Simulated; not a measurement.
A geometry relaxed with PBE0-D3(BJ)/def2-TZVPD, charge -1, multiplicity 1:

```xyz
8

B      2.0260     0.0742    -0.0567
Al     0.1666    -0.5075    -0.6570
C     -1.6420    -0.0182     0.1003
H      2.7463    -0.7143     0.5311
H      2.6561     0.8789    -0.7212
H     -2.4853    -0.4874    -0.4125
H     -1.7784     1.0706     0.0547
H     -1.6892    -0.2962     1.1615
```

**Question.** Write the SMILES and the bond lengths and angles.

**Answer.** `[BH2][Al-][CH3]`
Bond lengths (Å): B1–Al2 2.039, B1–H4 1.219, B1–H5 1.219, Al2–C3 2.021, C3–H6 1.093, C3–H7 1.098, C3–H8 1.098. Bond angles (°): Al2–B1–H4 119.8, Al2–B1–H5 120.0, H4–B1–H5 112.6, B1–Al2–C3 129.6, Al2–C3–H6 114.3, Al2–C3–H7 109.6, Al2–C3–H8 109.8, H6–C3–H7 108.1, H6–C3–H8 108.2, H7–C3–H8 106.6.
